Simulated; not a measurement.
Species: ZrH₂, net charge 0, singlet state. SMILES: [ZrH2]
Coordinates optimised at B3LYP-D3(BJ)/def2-TZVP:
```
Zr
H 1 1.8234
H 1 1.8234 2 118.98
```
Charge 0, spin multiplicity 1.

Property: vertical ionisation energy (to the doublet state of charge +1; each state is the SCF solution reached for its spin; for the singlet the Hartree-Fock reference is unstable and T1 is 0.027), in eV. Correlated levels leave the core frozen; radicals and triplets are spin-unrestricted; no spin-orbit term is included. Frozen are the shells of the preceding noble gas and the d and f shells that filled before the atom's block. Past Kr the def2 sets carry scalar-relativistic core potentials. CBS(X,Y): correlation extrapolated as X^-3; Hartree-Fock from the larger set. The bracket is a focal-point correction in the basis named.

```tsv
level	program	vertical ionisation energy (eV)
r2SCAN/def2-TZVPD	unnamed code	6.21
B3LYP/def2-TZVPD	unnamed code	6.60
PBE0/def2-TZVPD	unnamed code	6.36
BHLYP/def2-TZVPD	unnamed code	6.33
B2PLYP/def2-TZVPD	unnamed code	[?]
RI-MP2/def2-TZVPPD	unnamed code	6.18
SCS-MP2/def2-TZVPPD	unnamed code	6.25
SCS-MP2/def2-QZVPPD	unnamed code	[?]
RI-MP2/CBS(def2-TZVPPD,def2-QZVPPD)+[CCSD(T)-MP2]/def2-SVPD	unnamed code	[?]
CCSD(T)/CBS(def2-TZVPPD,def2-QZVPPD)	unnamed code	6.60
```

Question: What belongs in the gaps?

Answer: 
- B2PLYP/def2-TZVPD, vertical ionisation energy (eV): 6.39
- SCS-MP2/def2-QZVPPD, vertical ionisation energy (eV): 6.27
- RI-MP2/CBS(def2-TZVPPD,def2-QZVPPD)+[CCSD(T)-MP2]/def2-SVPD, vertical ionisation energy (eV): 6.67
